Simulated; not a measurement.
Yb, configuration [Xe] 4f14 6s2. Method: scalar-relativistic Kohn-Sham, PBEsol, spin-unpolarised, spherical densities, point nucleus; computed with a radial shooting solver on a logarithmic mesh with Libxc functionals.

Local quantities along the radius. ELF = 1/(1 + alpha^2) is the electron localisation function; alpha = (tau - tau_W)/tau_unif compares the Pauli kinetic energy density with that of the uniform gas; 4 pi r^2 rho is in e/bohr; r v_xc is r times the local exchange-correlation potential (hartree bohr). tau is taken from the large components.

| r (bohr) | ELF | alpha | 4 pi r^2 rho | r v_xc |
|---|---|---|---|---|
| 0.001558 | 0.999 | 0.02572 | 11.96 | -0.1375 |
| 0.002129 | 0.999 | 0.02878 | 18.86 | -0.1684 |
| 0.002908 | 0.999 | 0.03398 | 28.88 | -0.2077 |
| 0.003973 | 0.998 | 0.04297 | 42.49 | -0.2557 |
| 0.005428 | 0.996 | 0.05933 | 59.20 | -0.3114 |
| 0.007356 | 0.992 | 0.09051 | 76.25 | -0.3704 |
| 0.01005 | 0.975 | 0.1602 | 90.04 | -0.4299 |
| 0.01373 | 0.902 | 0.3300 | 94.79 | -0.4799 |
| 0.01876 | 0.645 | 0.7421 | 89.57 | -0.5135 |
| 0.02562 | 0.356 | 1.346 | 83.90 | -0.5417 |
| 0.03501 | 0.399 | 1.227 | 93.43 | -0.6248 |
| 0.04782 | 0.666 | 0.7084 | 117.4 | -0.7726 |
| 0.06481 | 0.732 | 0.6055 | 126.1 | -0.8781 |
| 0.08855 | 0.471 | 1.060 | 105.8 | -0.8977 |
| 0.121 | 0.378 | 1.284 | 98.47 | -0.9637 |
| 0.1653 | 0.687 | 0.6754 | 114.3 | -1.168 |
| 0.2258 | 0.628 | 0.7703 | 89.22 | -1.187 |
| 0.3084 | 0.250 | 1.734 | 55.09 | -1.070 |
| 0.4214 | 0.622 | 0.7795 | 64.12 | -1.326 |
| 0.5711 | 0.678 | 0.6896 | 54.83 | -1.405 |
| 0.7802 | 0.398 | 1.230 | 27.91 | -1.232 |
| 1.066 | 0.413 | 1.192 | 15.55 | -1.154 |
| 1.456 | 0.552 | 0.9009 | 8.765 | -1.093 |
| 1.989 | 0.298 | 1.536 | 3.286 | -0.8776 |
| 2.718 | 0.108 | 2.875 | 1.159 | -0.6867 |
| 3.713 | 0.501 | 0.9973 | 0.6747 | -0.7147 |
| 5.032 | 0.923 | 0.2886 | 0.3232 | -0.6409 |
| 6.874 | 0.948 | 0.2345 | 0.07289 | -0.4163 |
| 9.391 | 0.757 | 0.5663 | 0.006750 | -0.2764 |
| 12.83 | 0.055 | 4.165 | 0.0001958 | -0.1032 |

On this mesh the ELF has minima near r = 0.030, 0.10, 0.31, 0.92, 2.7 bohr, which separate the shells, and maxima near 0.056 (0.74), 0.19 (0.73), 0.49 (0.71), 1.5 (0.55), 5.9 (0.95).

Timing: the calculation behind this needed 0.38 s on one thread of Arm Neoverse V2. The host was shared, so the time is rough.
